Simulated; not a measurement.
Ideal-gas functions of CH$_{5}$FSSi (`F[SiH2]CS`) at 500 K and 1 bar, from a frequency run at PBE0-D4/def2-TZVP.

Molar mass 96.2 g/mol, point group C1 (symmetry number 1), electronic degeneracy 1, moments of inertia 58.159, 203.442, 240.44 u Å². Harmonic wavenumbers (cm⁻¹, unscaled): 99, 160, 225, 289, 552, 619, 722, 772, 780, 858, 902, 942, 962, 1135, 1177, 1417, 2229, 2259, 2707, 3067, 3121.

Use S(trans) = R[1.5 ln M + 2.5 ln T − 1.1517]; rotational temperatures θ = 24.2544 K / I; S(rot) = R[ln(√π/σ · √(T³/θAθBθC)) + 1.5]; for each mode x = 1.438777 ν̃/T, S = R[x/(eˣ − 1) − ln(1 − e⁻ˣ)] and H = RT x/(eˣ − 1); 1 cm⁻¹ = 0.0119627 kJ/mol; R = 8.31446 J/(mol·K).

By hand: the entropy, in J/(mol·K).

Translation 176.6. Rotation: θ = 0.417, 0.1192, 0.1009 K, giving 116.8. Vibration, mode by mode: 18.78, 14.84, 12.07, 10.08, 5.29, 4.53, 3.59, 3.20, 3.14, 2.63, 2.38, 2.18, 2.08, 1.40, 1.27, 0.73, 0.10, 0.09, 0.03, 0.01, 0.01, in all 88.5. Electronic 0.0. Sum 381.9 J/(mol·K).

By hand: H − E and G − E in kJ/mol, counted from the electronic energy.

Zero-point energy ½ × 24994 × 0.0119627 = 149.5; thermal vibration 24.0; translation, rotation and pV give 4 RT = 16.6. H − E = 190.1 kJ/mol, and G − E = 190.1 − 500 × 381.9/1000 = -0.8 kJ/mol.

Vibration gives 23 % of the entropy, 18.8 J/(mol·K) of it from the mode under 150 cm⁻¹: soft modes count most, and the harmonic formula is weakest for them. The sum counts one conformer and one mirror image; others add a mixing term.

Wall times of runs on this molecule (9 atoms): PBE0-D4/def2-TZVP relaxation, 24 s; PBE0-D4/def2-TZVP vibrational analysis, 1.8 min. They ran on 2 threads of AMD EPYC 7B13. The hosts were shared, and the program was a development build.
